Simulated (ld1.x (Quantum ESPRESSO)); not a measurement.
PBE TM dataset for Po (Z = 84), scalar-relativistic all-electron reference.

ld1.x (Quantum ESPRESSO) 7.5 input, shortened:

```
&input
   title='Po', zed=84., rel=1, dft='PBE', iswitch=3,
   config='[Xe] 4f14 5d10 6s1.5 6p4.5'
 /
 &inputp
   pseudotype=2, tm=.true., lloc=1,
   nlcc=.true., new_core_ps=.true.
 /
3
6S  1  0   1.50   0.00  1.40  1.40  0.0
5D  3  2  10.00   0.00  1.05  1.05  0.0
6P  2  1   4.50   0.00  1.75  1.75  0.0
 &test
   configts(1)='5d10 6s1.5 6p4.5'
 /
```

(1) Estimate the cutoffs (Ry, on a coarse ladder) from which the occupation-weighted sum of valence levels, in a spherical-Bessel basis at the reference potential, stays within 10 and 1 mRy of its value at 400 Ry.

(2) What does a ghost test show?

(3) Tests: 5d10 6s2 6p4; 5d10 6s2 6p3; 5d10 6s2 6p2; 5d10 6s0 6p6; 5d10 6s2 6p4.3; 5d10 6s2 6p0; 5d9 6s2 6p5. Which has the largest error in its energy relative to the reference configuration, and how large is it?

## Answers

(1) 100 Ry and 180 Ry.

(2) Ghost state, extra bound levels that the all-electron valence spectrum of the same l lacks: s at -167.4 eV. A true bound ghost makes a file unfit for plane-wave use.

(3) 5d9 6s2 6p5, with -153 meV (all-electron minus pseudo) on +23.66 eV.

The run behind this took 2.2 s (wall time) on one thread (processor not recorded).
